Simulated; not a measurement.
Species: the gadolinium ion Gd47+. Configuration: [Ne] 3s2 3p5.

Method: Dirac Kohn-Sham, LDA (Slater exchange, Perdew-Wang correlation), spin-unpolarised, spherical densities, point nucleus; open shells fill j = l - 1/2 first; computed with a radial shooting solver on a logarithmic mesh with Libxc functionals.

Energy parts (eV):
| part | energy |
|---|---|
| total | -250617.21 |
| kinetic | 277719.30 |
| electron-nucleus | -556259.06 |
| Hartree | 31623.64 |
| exchange-correlation | -3701.09 |

Orbitals (lengths in bohr, moments of r in powers of bohr):
orbital,occ.,eigenvalue (eV),<1/r>,<r^4>,<r>
1s1/2,2,-53088.99,71.62,1.142e-06,0.02192
2s1/2,2,-11237.52,17.27,0.0001715,0.09184
2p1/2,2,-10856.19,17.21,0.0001053,0.07665
2p3/2,4,-10147.45,15.23,0.0001369,0.08326
3s1/2,2,-4357.804,6.887,0.004892,0.2249
3p1/2,2,-4215.667,6.819,0.004190,0.2125
3p3/2,3,-4036.634,6.295,0.004970,0.2226

The highest occupied level is 3p3/2 at -4036.6 eV. Summed over all electrons, <r^2> = 0.4614 bohr^2, which gives a Langevin (diamagnetic) susceptibility term of -0.365 x 10^-6 cm^3/mol. For comparison, the ionisation energy in NIST's Atomic Spectra Database is 4080 eV (theoretical). In exact Kohn-Sham theory the highest level is minus the ionisation energy, but local and semilocal functionals leave it too shallow, through self-interaction and a potential that decays too fast; potentials with the right tail come closer.

Beside tabulated values, note that spin-unpolarised runs miss the spin-polarisation part of the exchange energy of open shells.

Time and hardware: the calculation behind this took 0.08 s (wall time) on one thread (processor not recorded).
